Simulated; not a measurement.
Results of a calculation; reference values are marked as such.
Problem. The table gives one normalised radial function P(r) = r R(r) (large component) of Fl in [Rn] 5f14 6d10 7s2 7p2 (r in bohr). Code: a radial shooting solver on a logarithmic mesh with Libxc functionals. Model: Dirac Kohn-Sham, OLYP, spin-unpolarised, spherical densities, finite nucleus; open shells fill j = l - 1/2 first; Fermi nuclear charge, rms radius 6.1 fm (estimated from 0.836 A^(1/3) + 0.57 fm).

r	P
0.001427	0.0002
0.001997	0.0005
0.002794	0.0010
0.00391	0.0020
0.005471	0.0041
0.007656	0.0086
0.01071	0.0179
0.01499	0.0363
0.02098	0.0702
0.02936	0.1252
0.04108	0.1961
0.05749	0.2474
0.08044	0.2023
0.1117	0.0033
0.1563	-0.2671
0.2187	-0.2937
0.306	0.1009
0.4282	0.4788
0.5992	0.2114
0.8384	-0.5116
1.173	-0.9361
1.642	-0.7997
2.297	-0.4320
3.215	-0.1540
4.499	-0.0352
6.295	-0.0047
8.809	-0.0003
12.33	0.0000
17.25	0.0000

Which n and l does it have? It may be an empty orbital.

Solution. n = 6, l = 2: the number of nodes gives n - l - 1 = 3, the rise at small r points to l (for j = l - 1/2 the large component starts outside the nucleus as r^gamma with gamma = sqrt(l^2 - (Z/c)^2) = 1.82 and the r^(l+1) term takes over further out; the orbital of l - 1 with the same j starts with the same power, but with a larger coefficient, and does not steepen), and the extent must fit the shell. The curve is that of 6d3/2; the two j differ most near the nucleus, where j = l - 1/2 has the larger amplitude, and in heavy atoms j = l - 1/2 is also the more compact. 6d3/2: eigenvalue -17.141 eV, 3 radial nodes at r = 0.112, 0.286, 0.665 bohr, <r> = 1.49 bohr, 90 % of the charge inside 2.22 bohr.

The run behind this took 0.36 s of wall time on one thread (processor not recorded).
